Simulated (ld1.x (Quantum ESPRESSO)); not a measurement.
**Building the PAW potential for Xe (Z = 54) (Wu–Cohen, fully relativistic).**

ld1.x (Quantum ESPRESSO) 7.5 was run on this input:

```
&input
   title='Xe', zed=54., rel=2, dft='WC', iswitch=3,
   config='[Kr] 4d10 5s2 5p3 5d-2', rel_dist='average',
   nld=5, rlderiv=2.30, eminld=-6.0, emaxld=5.0, deld=0.02
 /
 &inputp
   pseudotype=3, lpaw=.true., tm=.true., lloc=-2, rcloc=1.20,
   nlcc=.true.,
   which_augfun='PSQ', rmatch_augfun_nc=.true.,
   file_pseudopw='Xe.UPF', file_wfcaegen='ae.wfc', file_wfcncgen='nc.wfc', file_beta='beta', file_chi='chi', file_wfcusgen='us.wfc'
 /
5
5S  1  0   2.00   0.00  1.40  1.60  0.0
5S  1  0   0.00  -2.50  1.40  1.60  0.0
5P  2  1   3.00   0.00  1.85  2.10  0.0
5P  2  1   0.00  -0.85  1.85  2.10  0.0
5D  3  2  -2.00  -0.05  1.75  1.90  0.0
 &test
   configts(1)='5s2 5p3'
 /
```

Command:

```bash
ld1.x < Xe.in > Xe.out
```

Output (shortened: banner, matrices, multipoles, cross overlaps and the repeated all-electron block are left out):

```
Program LD1 v.7.5

     !!!!!!!!!!!!!!!!!!! WARNING !!!!!!!!!!!!!!!!!!!!!!!
     Message from routine ld1_readin:
     US requires at least two energies per channel 5D
     !!!!!!!!!!!!!!!!!!!!!!!!!!!!!!!!!!!!!!!!!!!!!!!!!!!

     !!!!!!!!!!!!!!!!!!! WARNING !!!!!!!!!!!!!!!!!!!!!!!
     Message from routine ld1_readin:
     US requires at least two energies per channel 5D
     !!!!!!!!!!!!!!!!!!!!!!!!!!!!!!!!!!!!!!!!!!!!!!!!!!!
     --------------------------- All-electron run ----------------------------

     Xe
     dirac relativistic calculation

     atomic number is 54.00
     dft =WC   lsd =0 sic =0 latt =0  beta=0.20 tr2=1.0E-14
     Exchange-correlation= WC
                           (   1   4  11   4   0   0   0)
     mesh =1249 r(mesh) = 100.58629 a.u. xmin = -7.00 dx = 0.01250
     1 Ry =  13.60569312 eV, c = 137.03599908

     n l j   nl                  e(Ry)          e(Ha)          e(eV)
     Spin orbit split results
     1 0 0.5 1S 1( 2.00)     -2526.6984     -1263.3492    -34377.4835
     2 0 0.5 2S 1( 2.00)      -395.2045      -197.6023     -5377.0313
     2 1 0.5 2P 1( 2.00)      -371.5092      -185.7546     -5054.6407
     2 1 1.5 2P 1( 4.00)      -347.6448      -173.8224     -4729.9490
     3 0 0.5 3S 1( 2.00)       -82.8119       -41.4059     -1126.7132
     3 1 0.5 3P 1( 2.00)       -72.9556       -36.4778      -992.6116
     3 1 1.5 3P 1( 4.00)       -68.4238       -34.2119      -930.9528
     4 0 0.5 4S 1( 2.00)       -16.9620        -8.4810      -230.7799
     4 1 0.5 4P 1( 2.00)       -13.4702        -6.7351      -183.2717
     4 1 1.5 4P 1( 4.00)       -12.5622        -6.2811      -170.9179
     3 2 1.5 3D 1( 4.00)       -51.0568       -25.5284      -694.6631
     3 2 2.5 3D 1( 6.00)       -50.0989       -25.0495      -681.6309
     4 2 1.5 4D 1( 4.00)        -6.9070        -3.4535       -93.9747
     4 2 2.5 4D 1( 6.00)        -6.7597        -3.3799       -91.9710
     5 0 0.5 5S 1( 2.00)        -3.6992        -1.8496       -50.3301
     5 1 0.5 5P 1( 1.00)        -2.8082        -1.4041       -38.2079
     5 1 1.5 5P 1( 2.00)        -2.6816        -1.3408       -36.4848
     Averaged results
     1 0     1S 1( 2.00)     -2526.6984     -1263.3492    -34377.4835
     2 0     2S 1( 2.00)      -395.2045      -197.6023     -5377.0313
     2 1     2P 1( 6.00)      -355.5996      -177.7998     -4838.1796
     3 0     3S 1( 2.00)       -82.8119       -41.4059     -1126.7132
     3 1     3P 1( 6.00)       -69.9344       -34.9672      -951.5057
     4 0     4S 1( 2.00)       -16.9620        -8.4810      -230.7799
     4 1     4P 1( 6.00)       -12.8649        -6.4324      -175.0358
     3 2     3D 1(10.00)       -50.4821       -25.2410      -686.8438
     4 2     4D 1(10.00)        -6.8187        -3.4093       -92.7725
     5 0     5S 1( 2.00)        -3.6992        -1.8496       -50.3301
     5 1     5P 1( 3.00)        -2.7238        -1.3619       -37.0592

     final scf error:  4.4E-16 reached in  21 iterations

     Etot =  -14894.072237 Ry,   -7447.036118 Ha, -202644.176204 eV

     Ekin =   15824.391022 Ry,    7912.195511 Ha,  215301.808107 eV
     Encl =  -36094.480320 Ry,  -18047.240160 Ha, -491090.422662 eV
     Eh   =    5746.663394 Ry,    2873.331697 Ha,   78187.338615 eV
     Exc  =    -370.646333 Ry,    -185.323167 Ha,   -5042.900264 eV

     normalization and overlap integrals

     s(1S/1S) =  1.000000  <r> =   0.0267  <r2> =    0.0010  r(max) =   0.0172
     s(2S/2S) =  1.000000  <r> =   0.1142  <r2> =    0.0154  r(max) =   0.0964
     s(2P/2P) =  1.000000  <r> =   0.0962  <r2> =    0.0114  r(max) =   0.0751
     s(2P/2P) =  1.000000  <r> =   0.1020  <r2> =    0.0127  r(max) =   0.0789
     s(3S/3S) =  1.000000  <r> =   0.3062  <r2> =    0.1073  r(max) =   0.2790
     s(3P/3P) =  1.000000  <r> =   0.2962  <r2> =    0.1020  r(max) =   0.2654
     s(3P/3P) =  1.000000  <r> =   0.3079  <r2> =    0.1100  r(max) =   0.2756
     s(4S/4S) =  1.000000  <r> =   0.7163  <r2> =    0.5796  r(max) =   0.6610
     s(4P/4P) =  1.000000  <r> =   0.7451  <r2> =    0.6324  r(max) =   0.6777
     s(4P/4P) =  1.000000  <r> =   0.7729  <r2> =    0.6803  r(max) =   0.7036
     s(3D/3D) =  1.000000  <r> =   0.2788  <r2> =    0.0920  r(max) =   0.2256
     s(3D/3D) =  1.000000  <r> =   0.2824  <r2> =    0.0943  r(max) =   0.2284
     s(4D/4D) =  1.000000  <r> =   0.8667  <r2> =    0.8758  r(max) =   0.7397
     s(4D/4D) =  1.000000  <r> =   0.8773  <r2> =    0.8973  r(max) =   0.7490
     s(5S/5S) =  1.000000  <r> =   1.7449  <r2> =    3.4093  r(max) =   1.5857
     s(5P/5P) =  1.000000  <r> =   1.9574  <r2> =    4.3073  r(max) =   1.7525
     s(5P/5P) =  1.000000  <r> =   2.0260  <r2> =    4.6116  r(max) =   1.8194

     ------------------------ End of All-electron run ------------------------

     --------------------- Generating PAW atomic setup --------------------

      Generating local potential from pseudized AE potential:
      Matching radius rcloc =   1.2000
      Enforcing V''(0)=0 (lloc=-2)

      Local pseudo, rcloc= 1.204 Estimated cut-off energy=    21.72 Ry

      Computing core charge for nlcc:

       r > 1.33 : true rho core
       r < 1.33 : rho core = a sin(br)/r    a=   8.95  b=   2.04

      Integrated core pseudo-charge :   7.40

     Fully relativistic calculation: |psi|^2

     Wfc 5S LC norm =  0.99984670 SC norm =  0.00015079 missing  0.00000252
     Speed at rcutus      1.398 a.u.,  v/c =  0.010204,  (v/c)^2 =  0.00010412

     Wfc 5P LC norm =  0.99987753 SC norm =  0.00012159 missing  0.00000088
     Speed at rcutus      0.855 a.u.,  v/c =  0.006239,  (v/c)^2 =  0.00003892

     Wfc 5P LC norm =  0.99988473 SC norm =  0.00010934 missing  0.00000593
     Speed at rcutus      0.910 a.u.,  v/c =  0.006643,  (v/c)^2 =  0.00004413
      Wfc-us  5S rcutus= 1.586  Estimated cut-off energy=    17.69 Ry
      Wfc-us  5S rcutus= 1.586  Estimated cut-off energy=    19.34 Ry
      Wfc-us  5P rcutus= 2.088  Estimated cut-off energy=    18.05 Ry
      Wfc-us  5P rcutus= 2.088  Estimated cut-off energy=    17.88 Ry
      Wfc-us  5P rcutus= 2.088  Estimated cut-off energy=    24.08 Ry
      Wfc-us  5P rcutus= 2.088  Estimated cut-off energy=    22.77 Ry
      Wfc-us  5D rcutus= 1.889  Estimated cut-off energy=    31.47 Ry
      Wfc-us  5D rcutus= 1.889  Estimated cut-off energy=    31.34 Ry

     Required augmentation: PSQ   radius:    2.100000

     Q pseudized with Bessel functions
     Expected ecutrho=     140.4940 due to l1=  2   l2=  2

     Estimated PAW energy = -391.647208 Ryd

     ------------------- End of pseudopotential generation -------------------

     Computing logarithmic derivative in   2.29283
     Computing logarithmic derivative in   2.29283
     Computing the partial wave expansion
     R is outside the sphere for l=    0 j= 0.50
     R is outside the sphere for l=    0 j= 0.50
     R is outside the sphere for l=    1 j= 0.50
     R is outside the sphere for l=    1 j= 0.50
     R is outside the sphere for l=    1 j= 1.50
     R is outside the sphere for l=    1 j= 1.50
     R is outside the sphere for l=    2 j= 1.50
     R is outside the sphere for l=    2 j= 2.50

     ---------------------- Testing the pseudopotential ----------------------

     Xe
     dirac relativistic calculation

     atomic number is 54.00   valence charge is  8.00
     dft = SLA  PW   WCX  PBC   lsd =0 sic =0 latt =0  beta=0.20 tr2=1.0E-14
     mesh =1249 r(mesh) = 100.58629 xmin = -7.00 dx = 0.01250

     n l  j  nl             e AE (Ry)       e PS (Ry)    De AE-PS (Ry)
     1 0 0.5 5S   1( 2.00)       -3.69919       -3.69921        0.00002
     2 1 0.5 5P   1( 1.00)       -2.80823       -2.80823        0.00000
     2 1 1.5 5P   1( 2.00)       -2.68158       -2.68159        0.00001

     eps = 4.0E-15  iter =  3

     Etot =  -14894.072237 Ry,   -7447.036118 Ha, -202644.176204 eV
     Etotps =  -391.647252 Ry,    -195.823626 Ha,   -5328.632318 eV

     Ekin =      51.329422 Ry,      25.664711 Ha,     698.372364 eV
     Encl =     -84.166641 Ry,     -42.083320 Ha,   -1145.145485 eV
     Ehrt =      11.836305 Ry,       5.918153 Ha,     161.041134 eV
     Ecxc =    -370.646338 Ry,    -185.323169 Ha,   -5042.900330 eV
     (Ecc =     -10.183167 Ry,      -5.091583 Ha,    -138.549043 eV)

     ---------------------- End of pseudopotential test ----------------------
```

Generation and configuration tests took about 1.7 s on one core of a shared server CPU.

Transferability test of the new file with ld1.x, input:

```
&input
   title='Xe', zed=54., rel=2, dft='WC', iswitch=2,
   config='[Kr] 4d10 5s2 5p3 5d-2', rel_dist='average'
 /
 &test
   file_pseudo='Xe.UPF', nconf=7,
   configts(1)='5s2 5p3',
   configts(2)='5s2 5p6',
   configts(3)='5s2 5p5',
   configts(4)='5s2 5p4',
   configts(5)='5s2 5p2',
   configts(6)='5s1 5p6',
   configts(7)='5s2 5p5.5'
 /
```

```bash
ld1.x < Xe.test.in > Xe.test.out
```

Pseudopotential blocks of its output, shortened (energy terms left out):

```
     ---------------------- Testing the pseudopotential ----------------------

     n l  j  nl             e AE (Ry)       e PS (Ry)    De AE-PS (Ry)
     1 0 0.5 5S   1( 2.00)       -3.69919       -3.69921        0.00002
     2 1 0.5 5P   1( 1.00)       -2.80823       -2.80823        0.00000
     2 1 1.5 5P   1( 2.00)       -2.68158       -2.68159        0.00001

     eps = 4.0E-15  iter =  3

     Etot =  -14894.072237 Ry,   -7447.036118 Ha, -202644.176204 eV
     Etotps =  -391.647252 Ry,    -195.823626 Ha,   -5328.632318 eV

     ---------------------- End of pseudopotential test ----------------------

          ---------------------- Testing the pseudopotential ----------------------

     n l  j  nl             e AE (Ry)       e PS (Ry)    De AE-PS (Ry)
     1 0 0.5 5S   1( 2.00)       -1.45221       -1.44828       -0.00393
     2 1 0.5 5P   1( 2.00)       -0.66905       -0.66738       -0.00166
     2 1 1.5 5P   1( 4.00)       -0.57744       -0.57628       -0.00116

     eps = 5.2E-15  iter =  9

     Etot =  -14898.941664 Ry,   -7449.470832 Ha, -202710.428136 eV
     Etotps =  -396.511607 Ry,    -198.255803 Ha,   -5394.815242 eV
     dEtot_ae =      -4.869427 Ry
     dEtot_ps =      -4.864355 Ry,   Delta E=      -0.005072 Ry

     ---------------------- End of pseudopotential test ----------------------

          ---------------------- Testing the pseudopotential ----------------------

     n l  j  nl             e AE (Ry)       e PS (Ry)    De AE-PS (Ry)
     1 0 0.5 5S   1( 2.00)       -2.13978       -2.13552       -0.00426
     2 1 0.5 5P   1( 1.67)       -1.32277       -1.32035       -0.00242
     2 1 1.5 5P   1( 3.33)       -1.22004       -1.21806       -0.00198

     eps = 1.0E-15  iter =  9

     Etot =  -14898.016501 Ry,   -7449.008250 Ha, -202697.840653 eV
     Etotps =  -395.588210 Ry,    -197.794105 Ha,   -5382.251791 eV
     dEtot_ae =      -3.944264 Ry
     dEtot_ps =      -3.940959 Ry,   Delta E=      -0.003306 Ry

     ---------------------- End of pseudopotential test ----------------------

          ---------------------- Testing the pseudopotential ----------------------

     n l  j  nl             e AE (Ry)       e PS (Ry)    De AE-PS (Ry)
     1 0 0.5 5S   1( 2.00)       -2.89324       -2.89002       -0.00323
     2 1 0.5 5P   1( 1.33)       -2.03996       -2.03782       -0.00214
     2 1 1.5 5P   1( 2.67)       -1.92555       -1.92369       -0.00186

     eps = 3.0E-16  iter =  9

     Etot =  -14896.412155 Ry,   -7448.206077 Ha, -202676.012412 eV
     Etotps =  -393.986019 Ry,    -196.993009 Ha,   -5360.452868 eV
     dEtot_ae =      -2.339918 Ry
     dEtot_ps =      -2.338767 Ry,   Delta E=      -0.001151 Ry

     ---------------------- End of pseudopotential test ----------------------

          ---------------------- Testing the pseudopotential ----------------------

     n l  j  nl             e AE (Ry)       e PS (Ry)    De AE-PS (Ry)
     1 0 0.5 5S   1( 2.00)       -4.54854       -4.55503        0.00649  !
     2 1 0.5 5P   1( 0.67)       -3.61881       -3.62385        0.00504  !
     2 1 1.5 5P   1( 1.33)       -3.47934       -3.48397        0.00463

     eps = 1.8E-15  iter =  7

     Etot =  -14890.950570 Ry,   -7445.475285 Ha, -202601.703766 eV
     Etotps =  -388.523479 Ry,    -194.261739 Ha,   -5286.131223 eV
     dEtot_ae =       3.121667 Ry
     dEtot_ps =       3.123773 Ry,   Delta E=      -0.002106 Ry

     ---------------------- End of pseudopotential test ----------------------

          ---------------------- Testing the pseudopotential ----------------------

     n l  j  nl             e AE (Ry)       e PS (Ry)    De AE-PS (Ry)
     1 0 0.5 5S   1( 1.00)       -2.19322       -2.19025       -0.00297
     2 1 0.5 5P   1( 2.00)       -1.36664       -1.36498       -0.00166
     2 1 1.5 5P   1( 4.00)       -1.26116       -1.25979       -0.00137

     eps = 1.1E-15  iter = 10

     Etot =  -14897.125258 Ry,   -7448.562629 Ha, -202685.714679 eV
     Etotps =  -394.698779 Ry,    -197.349390 Ha,   -5370.150468 eV
     dEtot_ae =      -3.053022 Ry
     dEtot_ps =      -3.051528 Ry,   Delta E=      -0.001494 Ry

     ---------------------- End of pseudopotential test ----------------------

          ---------------------- Testing the pseudopotential ----------------------

     n l  j  nl             e AE (Ry)       e PS (Ry)    De AE-PS (Ry)
     1 0 0.5 5S   1( 2.00)       -1.78660       -1.78238       -0.00422
     2 1 0.5 5P   1( 1.83)       -0.98692       -0.98480       -0.00213
     2 1 1.5 5P   1( 3.67)       -0.88983       -0.88818       -0.00164

     eps = 4.7E-15  iter =  9

     Etot =  -14898.559924 Ry,   -7449.279962 Ha, -202705.234304 eV
     Etotps =  -396.130651 Ry,    -198.065326 Ha,   -5389.632078 eV
     dEtot_ae =      -4.487688 Ry
     dEtot_ps =      -4.483400 Ry,   Delta E=      -0.004288 Ry

     ---------------------- End of pseudopotential test ----------------------
```
